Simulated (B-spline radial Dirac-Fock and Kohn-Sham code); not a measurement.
**Auger decay of the 3d3/2 hole in Db⁶⁺**

System: dubnium as Db⁶⁺, 1s2 2s2 2p6 3s2 3p6 3d10 4s2 4p6 4d10 4f14 5s2 5p6 5d10 5f13 6s2 6p6 (tabulated as the ground configuration, which this calculation does not bear out).

The computed values come from a radial atomic solver: one-electron (LDA, Dirac) transition rates at Dirac-Fock energies. Kinetic energies are configuration averages from the vacuum level; the two-hole energies are estimated from single-hole states.

```tsv
transition	kinetic energy (eV)	width (meV)	share (%)
M4-M5O4	8.03	221	4.3
M4-M5O6	194.5	277	5.4
M4-N3N4	2425.0	207	4.0
M4-N4N4	2767.6	198	3.9
M4-N4N5	2853.7	378	7.4
M4-N4N6	–	249	4.9
M4-N4N7	–	287	5.6
M4-N5N6	–	308	6.0
M4-N6N6	–	306	6.0
M4-N6N7	–	866	16.9
```

A dash stands for an energy that rests on an unreliable hole state.

The listed channels hold 64 % of the non-radiative rate. Summed by principal shells, of 5.12 eV in all: MNN 66.6 %, MNO 19.9 %, MMO 10.9 %, MOO 1.5 %, MNP 0.7 %, MMP 0.2 %.
